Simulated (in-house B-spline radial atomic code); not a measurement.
Radial electron density of the polonium ion Po⁷⁴⁺, [He] 2s2 2p6. Method: scalar-relativistic (X2C) LDA PW92, spin-polarised, spherical fractional occupations, Fermi nucleus of rms radius 5.5628 fm. Calculated with a B-spline radial code for spherical atoms.

One-electron X2C: radii and densities carry no picture-change correction, so inner-shell <1/r> comes out high (for 1s by about 2 % at Z = 33, 5 % at 54, 10 % at 75, 30 % at 118) and <r> low.

Columns: r (bohr), 4πr²n(r) (electrons per bohr), bar.

```
0.000238    3.626 #
0.000275      4.4 #
0.000319    5.352 ##
0.000368    6.449 ##
0.000426    7.788 ###
0.000493    9.382 ###
 0.00057    11.26 ####
0.000659    13.49 #####
0.000763    16.15 #####
0.000882    19.24 #######
 0.00102    22.87 ########
 0.00118    27.09 #########
 0.00136    31.84 ###########
 0.00158    37.57 #############
 0.00183    43.95 ###############
 0.00211    50.85 #################
 0.00244    58.61 ####################
 0.00283    67.17 #######################
 0.00327    75.99 ##########################
 0.00378    85.06 #############################
 0.00437    94.03 ################################
 0.00506    102.5 ###################################
 0.00585    109.9 #####################################
 0.00677    115.6 #######################################
 0.00783      119 #########################################
 0.00905    119.8 #########################################
  0.0105    117.6 ########################################
  0.0121      113 ######################################
   0.014    106.5 ####################################
  0.0162    99.54 ##################################
  0.0187       94 ################################
  0.0217    91.59 ###############################
  0.0251    93.97 ################################
   0.029    101.2 ##################################
  0.0335    111.8 ######################################
  0.0388    122.7 ##########################################
  0.0449    129.3 ############################################
  0.0519    127.5 ###########################################
    0.06    115.4 #######################################
  0.0694    94.15 ################################
  0.0803    68.01 #######################
  0.0929    42.73 ###############
   0.107    23.37 ########
   0.124    10.36 ####
   0.144    3.638 #
   0.166    1.061 
   0.192   0.2281 
   0.222  0.03574
```

On this grid the curve has 2 maxima, near 0.00905, 0.0449 bohr.

The 2s down radial function P(r) = rR(r), positive near the nucleus:

```tsv
r (bohr)	P
0.000238	0.5062
0.000319	0.6146
0.000426	0.7408
0.00057	0.8898
0.000763	1.064
0.00102	1.262
0.00136	1.484
0.00183	1.733
0.00244	1.984
0.00327	2.227
0.00437	2.419
0.00585	2.509
0.00783	2.416
0.0105	2.044
0.014	1.319
0.0187	0.191
0.0251	-1.281
0.0335	-2.767
0.0449	-3.847
0.06	-4.029
0.0803	-3.214
0.107	-1.885
0.144	-0.7209
0.192	-0.1698
```

The run behind this needed 0.21 s on one thread (processor not recorded).
